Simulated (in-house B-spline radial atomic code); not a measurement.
Orbital energies and mean radii along the 93-electron series, configuration 1s2 2s2 2p6 3s2 3p6 3d10 4s2 4p6 4d10 4f14 5s2 5p6 5d10 5f5/2(6) 5f7/2(1) 6s2 6p6. The effective charge is n√(-2ε), a non-relativistic measure. Computed with an all-electron radial atomic-structure program (B-spline basis): Dirac-Hartree-Fock, jj configuration that fills j = l - 1/2 first, finite nuclei.

For ions that NIST doesn't list, the configuration is carried over from the isoelectronic series.

| ion | Z | energy of 6p1/2 (Eh) | mean radius of 6p1/2 (bohr) | energy of 5f7/2 (Eh) | mean radius of 5f7/2 (bohr) | energy of 6p3/2 (Eh) | mean radius of 6p3/2 (bohr) | effective charge of 6p1/2 |
| --- | --- | --- | --- | --- | --- | --- | --- | --- |
| Sg13+ | 106 | -10.614 | 1.0376 | -10.248 | 0.75907 | -9.0657 | 1.183 | 27.644 |
| Bh14+ | 107 | -11.672 | 1.0074 | -11.41 | 0.73653 | -9.9765 | 1.1497 | 28.989 |
| Hs15+ | 108 | ? | ? | ? | ? | ? | ? | ? |
| Mt16+ | 109 | -13.919 | 0.95182 | -13.868 | 0.69615 | -11.897 | 1.0892 | 31.657 |
| Ds17+ | 110 | ? | ? | ? | ? | ? | ? | ? |
| Rg18+ | 111 | -16.343 | 0.90182 | -16.501 | 0.66087 | -13.948 | 1.0356 | 34.303 |
| Cn19+ | 112 | -17.622 | 0.8786 | -17.882 | 0.64481 | -15.022 | 1.011 | 35.62 |
| Fl21+ | 114 | -20.32 | 0.83524 | -20.771 | 0.61533 | -17.267 | 0.96548 | 38.25 |
| Mc22+ | 115 | -21.74 | 0.81493 | -22.278 | 0.60176 | -18.437 | 0.9444 | 39.563 |
| Lv23+ | 116 | -23.208 | 0.79544 | -23.827 | 0.58887 | -19.638 | 0.92431 | 40.877 |
| Ts24+ | 117 | ? | ? | ? | ? | ? | ? | ? |
| Og25+ | 118 | -26.293 | 0.75868 | -27.047 | 0.56492 | -22.136 | 0.88681 | 43.51 |

(1) Fill in the row of Hs15+.

(2) Fill in the row of Ds17+.

(3) Fill in the row of Ts24+.

(4) How does the screening of 6p1/2 change?

Answers

(1) energy of 6p1/2 (Eh): -12.773; mean radius of 6p1/2 (bohr): 0.97884; energy of 5f7/2 (Eh): -12.617; mean radius of 5f7/2 (bohr): 0.71562; energy of 6p3/2 (Eh): -10.92; mean radius of 6p3/2 (bohr): 1.1185; effective charge of 6p1/2: 30.326.

(2) energy of 6p1/2 (Eh): -15.108; mean radius of 6p1/2 (bohr): 0.92619; energy of 5f7/2 (Eh): -15.163; mean radius of 5f7/2 (bohr): 0.67795; energy of 6p3/2 (Eh): -12.907; mean radius of 6p3/2 (bohr): 1.0616; effective charge of 6p1/2: 32.982.

(3) energy of 6p1/2 (Eh): -24.725; mean radius of 6p1/2 (bohr): 0.77671; energy of 5f7/2 (Eh): -25.417; mean radius of 5f7/2 (bohr): 0.57661; energy of 6p3/2 (Eh): -20.872; mean radius of 6p3/2 (bohr): 0.90513; effective charge of 6p1/2: 42.193.

(4) Z less the effective charge goes from 78.36 at Z = 106 to 74.49 at Z = 118.

Cost: 12 timed runs behind this needed 0.96 to 1.9 s of wall time each (median 1.5 s), on one thread (processor not recorded).
